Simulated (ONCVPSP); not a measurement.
**neptunium (Np), ONCV: configuration errors across variants**

```json
{"Element": "neptunium (Np)", "Generator": "ONCVPSP 4.0.1", "Type": "optimised norm-conserving Vanderbilt (ONCV)", "Functional": "LDA (Perdew-Zunger)", "Relativity": "scalar-relativistic", "Frozen core": "[Xe] 4f14 5d10", "Valence charge": "15", "Reference configuration": "5f4 6s2 6p6 6d1 7s1.75 7p0.25", "Partial waves": "6s+7s: rc 2.40 bohr, ncon 5, nbas 10, qcut 5.5 1/bohr, 2 projectors; 6p+7p: rc 2.70 bohr, ncon 3, nbas 6, qcut 5.5 1/bohr, 2 projectors; 6d: rc 3.35 bohr, ncon 4, nbas 8, qcut 4.3 1/bohr, 3 projectors, debl 3 Ha; 5f: rc 1.90 bohr, ncon 5, nbas 9, qcut 10.2 1/bohr, 2 projectors, debl 1.6 Ha", "Local potential": "polynomial inside 1.50 bohr (lpopt 5, dvloc0 0 Ha)", "Core correction": "polynomial model core, fcfact 0.55"}
```

All-electron excitation energies from the reference (eV): (1) 5f4 6s2 6p6 6d1 7s2 7p0 -0.822; (2) 5f4 6s2 6p6 6d1 7s1 7p0 6.226; (3) 5f4 6s2 6p6 6d1 7s0 7p0 18.783.

A true bound ghost makes a file unfit for plane-wave use even where its test errors are small: the radial tests pick states by their node count and pass the ghost by.

Errors AE − PS in meV (a dash: test not solved or not reliable):

```tsv
change	(1)	(2)	(3)	bound ghosts	GHOST(+) flags above zero
base	+0.4	-3.6	-10	s	p, d
d: debl 0.15	+0.4	-3.6	-11	s	p
d: debl 0.4	+0.4	-3.6	-11	s	p
d: debl 0.6	+0.4	-3.6	-11	s	p, d
d: debl 1	+0.4	-3.6	-11	s	p
d: debl 1.6	+0.4	-3.6	-11	s	p, d
d: debl 2.4	+0.4	-3.6	-11	s	p, d
```

Question: Give the same row for: d: debl 4.45.

Answer: +0.3, -9.6, -55; bound ghosts: s; GHOST(+) flags above zero: p, d.

Timing: 8 timed runs behind this needed 10 to 11 s of wall time each (median 11 s), on one thread (processor not recorded).
